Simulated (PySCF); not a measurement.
A ladder for the ionisation energy of At

At [Xe] 4f14 5d10 6s2 6p5 (2P) → At⁺ [Xe] 4f14 5d10 6s2 6p4 (3P). Scalar values calculated with PySCF 2.14 in aug-cc-pwCVTZ-PP with ECP60MDF (ECP; valence: 5s2 5p6 5d10 frozen; valence and next inner shell: nothing frozen). The spin-orbit shift comes from two-component X2C-1e calculations (generalised Hartree-Fock, GHF, and MP2 on its spinors, GMP2) in x2c-TZVPall-2c with one added diffuse shell each of s, p, d, f type: GMP2 gives 9.811 eV without and 9.132 eV with screened spin-orbit coupling, a shift of -0.679 eV (GHF: -0.698 eV). Sums use unrounded values; where a UHF row is shifted, it takes the GHF shift.

```csv
method,scalar (eV)
UHF,8.972
LDA,10.259
PBE,9.949
PBE0,9.959
r2SCAN,9.925
wB97X-V,10.038
LC-wPBE,9.961
M06-L,9.845
M06,9.824
MP2 (valence),9.701
SCS-MP2 (valence),9.709
MP2 (valence and next inner shell),9.885
SCS-MP2 (valence and next inner shell),9.829
CCSD (valence),9.732
CCSD(T) (valence),9.774
```

Q: Form a composite estimate from CCSD(T) (valence) and the spin-orbit shift, and compare it with the reference, 9.318 eV (measured; NIST Atomic Spectra Database, ionization energies).

A: 9.774 + (-0.679) = 9.095 eV, an error of -0.223 eV.

The errors of the correlated levels include the incompleteness of the basis and the frozen core, so a lower level can come closer by cancellation.
